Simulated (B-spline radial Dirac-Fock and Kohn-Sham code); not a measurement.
**Magnetic form factor of the 3d shell of Lr⁷⁷⁺**

System: the Lr⁷⁷⁺ ion, configuration [Ar] 3d8.

Method: Dirac-Fock densities. Computed with a B-spline atomic structure program. ⟨j_K⟩ is the integral of the 3d radial density with the spherical Bessel function j_K(4πsr), s = sin θ/λ.

```tsv
s (Å⁻¹)	⟨j0⟩	⟨j2⟩	⟨j4⟩
0	1.0000	0.0000	0.0000
0.05	0.9997	0.0001	0.0000
0.1	0.9989	0.0004	0.0000
0.15	0.9975	0.0010	0.0000
0.2	0.9955	0.0018	0.0000
0.25	0.9930	0.0028	0.0000
0.3	0.9899	0.0040	0.0000
0.35	0.9863	0.0055	0.0000
0.4	0.9822	0.0071	0.0000
0.45	0.9775	0.0090	0.0000
0.5	0.9723	0.0110	0.0000
0.6	0.9603	0.0157	0.0001
0.7	0.9464	0.0212	0.0002
0.8	0.9305	0.0274	0.0003
0.9	0.9129	0.0341	0.0005
1	0.8936	0.0415	0.0008
1.1	0.8728	0.0494	0.0011
1.2	0.8505	0.0577	0.0015
1.4	0.8022	0.0754	0.0027
1.6	0.7498	0.0939	0.0044
```

Radial moments of the shell: ⟨r²⟩ = 0.01527, ⟨r⁴⟩ = 0.0003926, ⟨r⁶⟩ = 1.526e-05 in powers of bohr.
